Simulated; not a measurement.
Program: an electronic-structure code. Geometries: PBE0-D4/def2-TZVP. ΔE: electronic, gas phase. CCSD(T)/CBS adds triple-zeta CCSD(T) − MP2 to the extrapolated MP2 energy (def2 sets, frozen cores). This one scheme is used for every species. DFT in def2-TZVPP. B3LYP here is the variant with VWN-RPA as its local correlation; programs differ in this. HSE06 is defined as in plane-wave codes. For Ga outer-core shells are correlated without core-valence functions, which leaves a few kJ/mol of doubt a bond. Scalar relativity is left out up to krypton. One conformer a species, not always the lowest.

Reaction (ligand exchange at a Ga–Cl bond): `C[O][Ga]([CH3])[Cl]` + NH₃ → `C[O][Ga]([CH3])[NH2]` + HCl

`C[O][Ga]([CH3])[Cl]`:

Cartesian coordinates in Å:
```
C -0.721 1.701 0.578
O -1.369 0.686 -0.144
Ga -0.565 -0.830 -0.602
C 1.282 -1.292 -0.185
Cl -1.887 -2.117 -1.684
H -0.725 2.631 -0.001
H -1.251 1.886 1.518
H 0.324 1.467 0.825
H 1.414 -1.363 0.896
H 1.539 -2.248 -0.640
H 1.958 -0.521 -0.560
```

NH₃:

Z-matrix (Å, degrees):
```
N
H 1 1.013
H 1 1.013 2 107.1
H 1 1.013 2 107.1 3 -114.5
```

`C[O][Ga]([CH3])[NH2]`:

Z-matrix (Å, degrees):
```
C
O 1 1.399
H 1 1.095 2 109.0
H 1 1.099 2 112.6 3 -119.1
H 1 1.099 2 112.6 3 119.1
Ga 2 1.793 1 122.3 3 -179.4
N 6 1.816 2 114.5 1 0.4
C 6 1.946 2 118.3 1 -179.6
H 7 1.005 6 123.8 2 -0.6
H 7 1.005 6 124.2 2 -179.9
H 8 1.090 6 111.6 2 -167.1
H 8 1.091 6 109.9 2 -46.0
H 8 1.092 6 109.9 2 72.4
```

HCl:

```xyz
2

Cl    0.240    0.508   -0.305
H    -0.240   -0.508    0.305
```

```
             level  ΔE (kJ/mol)  difference from CCSD(T)/CBS
       LDA (SPW92)         75.7                         -4.2
            PBE-D4         85.7                          5.8
         revPBE-D4         85.1                          5.2
           BLYP-D4         83.8                          3.9
         r2SCAN-D4         88.3                          8.4
           PBE0-D4         88.0                          8.1
          B3LYP-D4         85.7                          5.8
        r2SCANh-D4         88.8                          8.9
        r2SCAN0-D4         89.4                          9.5
          HSE06-D4         88.4                          8.5
          BHLYP-D4         89.6                          9.7
      CAM-B3LYP-D4         81.6                          1.7
           ωB97M-V         85.4                          5.5
            B2PLYP         85.3                          5.4
          PBE-QIDH         87.2                          7.3
               PBE         86.4                          6.5
            revPBE         89.4                          9.5
            r2SCAN         88.5                          8.6
              PBE0         88.5                          8.6
             B3LYP         86.8                          6.9
           r2SCANh         89.0                          9.1
           r2SCAN0         89.6                          9.7
             HSE06         88.8                          8.9
             BHLYP         89.3                          9.4
         CAM-B3LYP         82.0                          2.1
           LC-ωPBE         80.6                          0.7
RPA@PBE/def2-TZVPP         77.5                         -2.4
      MP2/def2-SVP         83.3                          3.4
  CCSD(T)/def2-SVP         82.6                          2.7
     HF/def2-TZVPP         96.6                         16.7
    MP2/def2-TZVPP         82.1                          2.2
SCS-MP2/def2-TZVPP         82.0                          2.1
   CCSD/def2-TZVPP         81.3                          1.4
CCSD(T)/def2-TZVPP         81.0                          1.1
     HF/def2-QZVPP         95.7                         15.8
    MP2/def2-QZVPP         81.2                          1.3
SCS-MP2/def2-QZVPP         81.5                          1.6
      HF/CBS(def2)         95.6                         15.7
     MP2/CBS(def2)         81.0                          1.1
    CCSD/CBS(def2)         80.2                          0.3
       CCSD(T)/CBS         79.9                            0
```

Largest T1 diagnostic among the species: 0.013.

From BLYP to BHLYP (50 % exact exchange), in def2-TZVPP and without D4, ΔE moves by +3.5 kJ/mol. Leaving LDA and LC-ωPBE aside and taking each functional with its dispersion term where it has one, the values, not all of them listed here, spread over 11.9 kJ/mol, from CAM-B3LYP-D4 to B97M-V. LDA lies −10.7 kJ/mol from PBE without D4. In def2-TZVPP, CCSD(T) changes the Hartree–Fock value by −15.6 kJ/mol (the triples alone add −0.3 kJ/mol) and MP2 changes it by −14.5 kJ/mol.

CCSD(T)/CBS has its own doubt, a few kJ/mol and more with outer-core shells, so smaller differences from it don't rank the levels.

Wall times of runs on species here (2 to 13 atoms): BLYP-D4/def2-TZVPP single point (4 runs), 0.2 to 7 s each on 2 to 4 threads, plus one NVIDIA H100 GPU for one of the runs; CAM-B3LYP-D4/def2-TZVPP single point (4 runs), 0.25 to 3.2 s each on 2 to 4 threads, plus one NVIDIA H100 GPU for one of the runs; r2SCAN0-D4/def2-TZVPP single point (4 runs), 0.55 to 4 s each on 2 to 4 threads, plus one NVIDIA H100 GPU for one of the runs; CCSD(T)/def2-SVP single point (4 runs), 0.1 to 4.2 s each on 2 to 4 threads, plus one NVIDIA H100 GPU for one of the runs; CCSD(T)/def2-TZVPP single point (4 runs), 0.25 to 85 s each on 2 to 4 threads, plus one NVIDIA H100 GPU for one of the runs; PBE0-D4/def2-TZVP vibrational analysis (4 runs), 1.5 s to 3.2 min each on 2 to 4 threads, plus one NVIDIA H100 GPU for one of the runs. They ran on AMD EPYC 7R13 or AMD EPYC 9R45 (where recorded). Some hosts and some GPUs were shared with other jobs. The program was a development build.
